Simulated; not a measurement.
Isolated molecules relaxed with PBE0-D4/def2-TZVP; ΔE leaves out vibrations. CCSD(T)/CBS is the MP2 limit (def2-TZVPP, def2-QZVPP) plus CCSD(T) − MP2 in def2-TZVPP, frozen cores. This one scheme is used for every species. Functionals use def2-TZVPP. B3LYP here is the variant with VWN-RPA as its local correlation; programs differ in this. Each species was taken in one conformer, which may not be the lowest.

Reaction (ligand exchange at the Si–O bond): `O[SiH2]OCF` + `N=C=O` → `O=C=N[SiH2]O` + `OCF`

(1) Is it downhill or uphill in electronic energy at CCSD(T)/CBS, and by how much? (Best estimate.)

(2) What do these levels give: r2SCAN-D4, PBE, PBE0, B3LYP, HF/def2-TZVPP, MP2/def2-TZVPP, SCS-MP2/def2-TZVPP, CCSD/def2-TZVPP, MP2/def2-QZVPP, HF/CBS(def2), MP2/CBS(def2), CCSD/CBS(def2)? (An estimate is asked.)

Largest T1 diagnostic among the species: 0.018.

Answers

(1) The calculation gave: Nearly level: ΔE = -0.5 kJ/mol.

(2) The calculation gave: r2SCAN-D4 0.6, PBE -2.8, PBE0 -5.3, B3LYP -2.4, HF/def2-TZVPP -6.9, MP2/def2-TZVPP -2.6, SCS-MP2/def2-TZVPP -2.0, CCSD/def2-TZVPP -1.2, MP2/def2-QZVPP -2.7, HF/CBS(def2) -6.2, MP2/CBS(def2) -3.1, CCSD/CBS(def2) -1.7 kJ/mol.

In def2-TZVPP, CCSD(T) changes the Hartree–Fock value by +6.9 kJ/mol (the triples alone add +1.2 kJ/mol) and MP2 changes it by +4.2 kJ/mol.

Wall times of runs on species here (4 to 10 atoms): PBE0-D4/def2-TZVPP single point (4 runs), 0.9 to 3.9 s each; PBE0-D4/def2-TZVP relaxation (4 runs), 6.5 s to 2.8 min each. They ran on 2 to 4 threads of Arm Neoverse N1 or Intel Xeon Platinum 8259CL (where recorded). Some hosts were shared, so the times are rough. The program was a development build.
